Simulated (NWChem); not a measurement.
AlAsH$_{3}$F$_{3}$; SMILES of its parts [AsH3].[F][Al]([F])[F]

```xyz
8

Al     0.0000     0.0000     1.1703
F     -0.1010     1.6563     1.4109
F      1.4849    -0.7407     1.4109
F     -1.3839    -0.9156     1.4109
As     0.0000     0.0000    -1.4187
H      1.1048     0.7325    -2.1635
H     -1.1868     0.5905    -2.1635
H      0.0820    -1.3230    -2.1635
```
Atoms are numbered in this order, from 1.

Results from NWChem. Pople sets run with spherical d functions. Medium grid unless said otherwise, to which SCAN and Minnesota functionals are sensitive. All runs use the structure optimised with PBE-D3(BJ)/def2-SVP.

Q: Order these by “highest occupied level (eV)”, lowest first: PBE0/6-31G*; PBE/6-31G*; B97-2/6-31G*; MN15/6-31G*; SCAN/6-31G*.

A: MN15/6-31G* (-10.12), PBE0/6-31G* (-9.49), B97-2/6-31G* (-9.24), SCAN/6-31G* (-8.39), PBE/6-31G* (-7.95)
